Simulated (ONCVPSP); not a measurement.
**thorium, ONCV: configuration errors across variants**

Th (Z = 90), optimised norm-conserving Vanderbilt (ONCV), made with ONCVPSP 4.0.1 (PBE, scalar-relativistic). Core [Xe] 4f14 5d10, reference 6s2 6p6 6d2 7s1 (charge +1). Waves: 6s+7s: rc 2.90 bohr, ncon 4, nbas 8, qcut 3.6 1/bohr, 2 projectors; 6p: rc 2.30 bohr, ncon 4, nbas 7, qcut 4.9 1/bohr, 3 projectors, debl 1.4 Ha; 6d: rc 2.95 bohr, ncon 4, nbas 9, qcut 2.7 1/bohr, 1 projector; f scattering state at 0.2 Ha: rc 2.60 bohr, ncon 4, nbas 7, qcut 4.6 1/bohr, 2 projectors, debl 0.8 Ha. Local part: polynomial inside 2.15 bohr (lpopt 5, dvloc0 2 Ha). Core correction: none.

In the f channel the program set the typed energies aside and used -0.360, 0.440 Ha.

All-electron excitation energies from the reference (eV): (1) 6s2 6p6 6d2 7s2 -6.886; (2) 6s2 6p6 6d2 7s0 12.183; (3) 6s2 6p6 6d1 7s0 31.001; (4) 6s2 6p6 6d2 7s0 7p1 4.014.

Errors AE − PS in meV (a dash: test not solved or not reliable):

| change | (1) | (2) | (3) | (4) | bound ghosts | GHOST(+) flags above zero |
| --- | --- | --- | --- | --- | --- | --- |
| base | +0.6 | -7.9 | +3.0 | -2.7 | none | none |
| all radii scaled by about 1.20 (s 3.48, p 2.76, d 3.54, f 3.12 bohr); local potential polynomial inside 2.58 bohr (lpopt 5, dvloc0 2 Ha) | -1.2 | -14 | +15 | -4.7 | none | none |
| f: qcut 4.8 | +0.6 | -7.9 | +3.0 | -2.7 | none | none |
| s: qcut 4.9; p: qcut 6.7; d: qcut 3.7; f: qcut 6.2 | +1.0 | -5.4 | +1.7 | -0.9 | none | none |
| f: rc 2.76 | +0.6 | -7.9 | +3.0 | -2.7 | none | none |
| p: debl 1.85 | +0.6 | -7.9 | +3.0 | -2.7 | none | none |

**Question.** Give the same row for: local potential polynomial inside 1.60 bohr (lpopt 4, dvloc0 4 Ha).

**Answer.** 0.0, -8.0, +3.0, -2.7; bound ghosts: none; GHOST(+) flags above zero: none.

Cost: 7 timed runs behind this took 4.2 to 4.8 s of wall time each (median 4.2 s), on one thread (processor not recorded).
